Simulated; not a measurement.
Consider the ligand exchange at the Si–C bond: `F[Si@H](Cl)[C@H]1BO1` + H–F → `F[SiH](F)Cl` + `B1CO1`.

Calculated with an electronic-structure code (gas phase, PBE0-D4/def2-TZVP geometries, no zero-point term in ΔE). CCSD(T)/CBS is the MP2 limit (def2-TZVPP, def2-QZVPP) plus CCSD(T) − MP2 in def2-TZVPP, frozen cores. This one scheme is used for every species. DFT in def2-TZVPP. One conformer a species, not always the lowest.

```tsv
level	ΔE (eV)
B2PLYP	-1.60
HF/def2-QZVPP	-1.81
```

(1) What does CCSD(T)/CBS give? (Estimate.)

Largest T1 diagnostic among the species: 0.016.

Results:

(1) Computed: -1.50 eV. The listed levels differ from it by -0.10, -0.31 eV.

The D4 term adds +0.10 eV with B3LYP and +0.06 eV with PBE0; it sums over pairs of atoms, weighted by their polarisabilities, and B3LYP, whose exchange is more repulsive, gets the larger term. In def2-TZVPP, CCSD(T) changes the Hartree–Fock value by +0.27 eV (the triples alone add +0.04 eV) and MP2 changes it by +0.28 eV. From PBE to PBE0 (25 % exact exchange), in def2-TZVPP and without D4, ΔE moves by −0.04 eV.

B3LYP here is the variant with VWN-RPA as its local correlation; programs differ in this.

CCSD(T)/CBS has its own doubt, a few kJ/mol and more with outer-core shells, so smaller differences from it don't rank the levels.

Wall times of runs on species here (2 to 6 atoms): CCSD(T)/def2-QZVPP single point, 0.75 s; PBE0-D4/def2-TZVP vibrational analysis (3 runs), 1.2 to 52 s each. They ran on 2 threads of Arm Neoverse V1 (where recorded). Some hosts were shared, so the times are rough. The program was a development build.
